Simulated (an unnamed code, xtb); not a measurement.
One start relaxed at several levels (xtb for GFN2-xTB, else the unnamed code in def2-TZVP with def2 ECPs; the unnamed code runs restricted): In2Cl4, start arrangement: direct bond, ends eclipsed.

```xyz
6

In    -0.4388    -0.9302    -0.9791
In     0.4388     0.9302     0.9791
Cl    -0.9273    -0.1748    -3.2472
Cl    -0.7043    -3.2839    -0.3934
Cl     0.7043     3.2839     0.3934
Cl     0.9273     0.1748     3.2472
```
Charge 0, spin multiplicity 1.

Bonds are judged by distance (1.2 times the sum of covalent radii, 1.32 for bridging hydrogen, 1.5 where pieces are held stiffly; atoms across a flat four-ring of two O, N, S or halogen bridges, and doubly bridged s-block atoms, are not joined).

```
level                                                     first stationary point  lowering from it (kcal/mol)                                                                                                        final structure  point group  Cl–In bonds (Å)  In–In bonds (Å)  lowest mode (cm⁻¹)  rough cost (core-s, shared machine)
-------------------  -----------------------------------------------------------  ---------------------------  ---------------------------------------------------------------------------------------------------------------------  -----------  ---------------  ---------------  ------------------  -----------------------------------
GFN2-xTB             not proven a minimum (small imaginary modes left: 12i cm⁻¹)                          0.0  network as at the start; planar, 5 bonds (4 Cl with 1 neighbour, 2 In with 3 neighbours) [Cl][In]([Cl])[In]([Cl])[Cl]          D2h            2.320            2.901                 12i                                    -
B3LYP (VWN5)-D3(BJ)  not proven a minimum (small imaginary modes left: 12i cm⁻¹)                          0.0  network as at the start; planar, 5 bonds (4 Cl with 1 neighbour, 2 In with 3 neighbours) [Cl][In]([Cl])[In]([Cl])[Cl]          D2h            2.339            2.775                 12i                                  400
```

Spin–orbit coupling is left out, which matters for heavy atoms.
GFN2-xTB: Another start of this set ends 11.9 kcal/mol lower at this level (three-dimensional, 5 bonds (4 Cl with 1 neighbour, 1 In with 2 neighbours, 1 In with 4 neighbours); C1).
B3LYP (VWN5)-D3(BJ): Another start of this set ends 0.99 kcal/mol lower at this level (three-dimensional, 5 bonds (4 Cl with 1 neighbour, 2 In with 3 neighbours); that end against this one: another conformation, Cl–In–In–Cl torsions 90° against 0/180°; D2d).
